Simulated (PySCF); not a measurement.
BCl$_{3}$ (SMILES ClB(Cl)Cl), singlet, at a GFN2-xTB geometry.

Input for PySCF:
```python
from pyscf import gto, scf, dft, solvent

mol = gto.M(
    atom='''
B    -0.00012924    0.00017465   -0.01065182
Cl    0.02666439    1.72290836    0.02897049
Cl    1.47887022   -0.88426276   -0.03139692
Cl   -1.50549659   -0.83869697    0.00555932
''',
    basis='def2-svp',
    verbose=4,
)

mf = dft.RKS(mol)
mf.xc = 'm062x'
mf = mf.PCM()
mf.with_solvent.method = 'IEF-PCM'
mf.with_solvent.eps = 32.613
mf.kernel()
```

**Question.** What does this run give for the number of basis functions, HOMO-LUMO gap, dipole moment?

**Answer.** 
```yaml
number_of_basis_functions: 68
HOMO-LUMO gap: 9.98 eV
dipole_moment: 0.02 D  # only because B sits slightly out of the Cl plane in this geometry; zero by symmetry in planar BCl3
```
